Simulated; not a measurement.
Cn, configuration [Hg] 5f14 6p5 6d10 7s2 6f1 (a chosen configuration; the ground configuration is not known).

Calculated with a radial shooting solver on a logarithmic mesh with Libxc functionals: Dirac Kohn-Sham, PBE, spin-unpolarised, spherical densities, finite nucleus; open shells fill j = l - 1/2 first; Fermi nuclear charge, rms radius 6.07 fm (estimated from 0.836 A^(1/3) + 0.57 fm).

Energy parts (eV):
part                       energy
total                 -1288564.75
kinetic                1838798.87
electron-nucleus      -3566987.91
Hartree                 458747.10
exchange-correlation    -19122.81

Orbitals (lengths in bohr, moments of r in powers of bohr; r(max) is where P^2 peaks):
[
 {"orbital": "1s1/2", "occ.": "2", "eigenvalue (eV)": "-191347.4", "<r^2>": "0.0001411", "r(max)": "0.005281", "<1/r>": "185.8", "small-component weight": "2.06e-01"},
 {"orbital": "2s1/2", "occ.": "2", "eigenvalue (eV)": "-38874.86", "<r^2>": "0.002001", "r(max)": "0.03464", "<1/r>": "49.81", "small-component weight": "5.08e-02"},
 {"orbital": "2p1/2", "occ.": "2", "eigenvalue (eV)": "-37914.55", "<r^2>": "0.001285", "r(max)": "0.02255", "<1/r>": "50.57", "small-component weight": "5.16e-02"},
 {"orbital": "2p3/2", "occ.": "4", "eigenvalue (eV)": "-27073.84", "<r^2>": "0.002433", "r(max)": "0.03458", "<1/r>": "28.75", "small-component weight": "3.89e-02"},
 {"orbital": "3s1/2", "occ.": "2", "eigenvalue (eV)": "-10413.69", "<r^2>": "0.01324", "r(max)": "0.09979", "<1/r>": "17.44", "small-component weight": "1.79e-02"},
 {"orbital": "3p1/2", "occ.": "2", "eigenvalue (eV)": "-9933.290", "<r^2>": "0.01153", "r(max)": "0.09065", "<1/r>": "17.52", "small-component weight": "1.80e-02"},
 {"orbital": "3p3/2", "occ.": "4", "eigenvalue (eV)": "-7314.022", "<r^2>": "0.01750", "r(max)": "0.1139", "<1/r>": "11.72", "small-component weight": "1.42e-02"},
 {"orbital": "3d3/2", "occ.": "4", "eigenvalue (eV)": "-6550.017", "<r^2>": "0.01281", "r(max)": "0.08610", "<1/r>": "11.62", "small-component weight": "1.41e-02"},
 {"orbital": "3d5/2", "occ.": "6", "eigenvalue (eV)": "-6102.345", "<r^2>": "0.01432", "r(max)": "0.09178", "<1/r>": "10.76", "small-component weight": "1.33e-02"},
 {"orbital": "4s1/2", "occ.": "2", "eigenvalue (eV)": "-2974.782", "<r^2>": "0.05958", "r(max)": "0.2211", "<1/r>": "7.409", "small-component weight": "6.96e-03"},
 {"orbital": "4p1/2", "occ.": "2", "eigenvalue (eV)": "-2737.729", "<r^2>": "0.05769", "r(max)": "0.2152", "<1/r>": "7.347", "small-component weight": "6.89e-03"},
 {"orbital": "4p3/2", "occ.": "4", "eigenvalue (eV)": "-1992.194", "<r^2>": "0.08175", "r(max)": "0.2578", "<1/r>": "5.376", "small-component weight": "5.44e-03"},
 {"orbital": "4d3/2", "occ.": "4", "eigenvalue (eV)": "-1620.951", "<r^2>": "0.07759", "r(max)": "0.2438", "<1/r>": "5.208", "small-component weight": "5.21e-03"},
 {"orbital": "4d5/2", "occ.": "6", "eigenvalue (eV)": "-1500.501", "<r^2>": "0.08442", "r(max)": "0.2547", "<1/r>": "4.900", "small-component weight": "4.91e-03"},
 {"orbital": "4f5/2", "occ.": "6", "eigenvalue (eV)": "-1013.310", "<r^2>": "0.07232", "r(max)": "0.2082", "<1/r>": "4.686", "small-component weight": "4.55e-03"},
 {"orbital": "4f7/2", "occ.": "8", "eigenvalue (eV)": "-977.9021", "<r^2>": "0.07531", "r(max)": "0.2128", "<1/r>": "4.572", "small-component weight": "4.43e-03"},
 {"orbital": "5s1/2", "occ.": "2", "eigenvalue (eV)": "-774.4830", "<r^2>": "0.2307", "r(max)": "0.4407", "<1/r>": "3.418", "small-component weight": "2.63e-03"},
 {"orbital": "5p1/2", "occ.": "2", "eigenvalue (eV)": "-668.2607", "<r^2>": "0.2391", "r(max)": "0.4444", "<1/r>": "3.321", "small-component weight": "2.53e-03"},
 {"orbital": "5p3/2", "occ.": "4", "eigenvalue (eV)": "-455.2936", "<r^2>": "0.3354", "r(max)": "0.5245", "<1/r>": "2.557", "small-component weight": "1.94e-03"},
 {"orbital": "5d3/2", "occ.": "4", "eigenvalue (eV)": "-299.9256", "<r^2>": "0.3788", "r(max)": "0.5421", "<1/r>": "2.353", "small-component weight": "1.69e-03"},
 {"orbital": "5d5/2", "occ.": "6", "eigenvalue (eV)": "-269.7612", "<r^2>": "0.4128", "r(max)": "0.5646", "<1/r>": "2.226", "small-component weight": "1.58e-03"},
 {"orbital": "6s1/2", "occ.": "2", "eigenvalue (eV)": "-145.8327", "<r^2>": "0.9606", "r(max)": "0.8741", "<1/r>": "1.518", "small-component weight": "7.81e-04"},
 {"orbital": "6p1/2", "occ.": "2", "eigenvalue (eV)": "-107.5464", "<r^2>": "1.097", "r(max)": "0.9171", "<1/r>": "1.408", "small-component weight": "6.87e-04"},
 {"orbital": "5f5/2", "occ.": "6", "eigenvalue (eV)": "-86.8616", "<r^2>": "0.5721", "r(max)": "0.6080", "<1/r>": "1.854", "small-component weight": "1.14e-03"},
 {"orbital": "5f7/2", "occ.": "8", "eigenvalue (eV)": "-80.5252", "<r^2>": "0.6000", "r(max)": "0.6204", "<1/r>": "1.806", "small-component weight": "1.10e-03"},
 {"orbital": "6p3/2", "occ.": "3", "eigenvalue (eV)": "-63.1400", "<r^2>": "1.672", "r(max)": "1.110", "<1/r>": "1.077", "small-component weight": "4.58e-04"},
 {"orbital": "6d3/2", "occ.": "4", "eigenvalue (eV)": "-19.7644", "<r^2>": "2.910", "r(max)": "1.328", "<1/r>": "0.8165", "small-component weight": "2.67e-04"},
 {"orbital": "7s1/2", "occ.": "2", "eigenvalue (eV)": "-17.0540", "<r^2>": "5.930", "r(max)": "2.007", "<1/r>": "0.5610", "small-component weight": "1.26e-04"},
 {"orbital": "6d5/2", "occ.": "6", "eigenvalue (eV)": "-16.2403", "<r^2>": "3.380", "r(max)": "1.409", "<1/r>": "0.7553", "small-component weight": "2.30e-04"},
 {"orbital": "6f5/2", "occ.": "1", "eigenvalue (eV)": "-0.4344", "<r^2>": "326.5", "r(max)": "16.63", "<1/r>": "0.06350", "small-component weight": "8.72e-07"},
 {"orbital": "6f7/2", "occ.": "0", "eigenvalue (eV)": "-0.4343", "<r^2>": "326.5", "r(max)": "16.63", "<1/r>": "0.06349", "small-component weight": "8.71e-07"}
]

The highest occupied level is 6f5/2 at -0.434 eV. The electron density at the nucleus is 3.499e+07 e/bohr^3. Summed over all electrons, <r^2> = 396.6 bohr^2, which gives a Langevin (diamagnetic) susceptibility term of -314 x 10^-6 cm^3/mol. The density falls to 0.001 e/bohr^3 at r = 4.03 bohr.

Run time: the run behind this took 0.24 s of wall time on one thread of Arm Neoverse V2. The host was shared, so the time is rough.
